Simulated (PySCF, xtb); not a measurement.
Al2(mu-Br)2(H)4 (Al2Br2H4), SMILES [AlH2][Br].[AlH2][Br] (of the two monomers; the molecule is their bridged dimer), neutral, multiplicity 1.

Harmonic wavenumbers (cm⁻¹) from GFN2-xTB (xtb) at its own minimum, in rising order: 27, 94, 193, 272, 292, 307, 379, 397, 414, 419, 491, 657, 700, 724, 1830, 1831, 1855, 1864.

Problem. What does PBE-D3(BJ)/def2-SVP in PySCF give at its own minimum? (The exact figures need the calculation; the answer reports its results.)

Solution. 15, 126, 214, 275, 289, 289, 412, 428, 428, 442, 578, 675, 701, 719, 1904, 1908, 1929, 1931. Paired by order, the mean absolute difference is 33 cm⁻¹ and the zero-point energies are 18.2 and 19.0 kcal/mol.
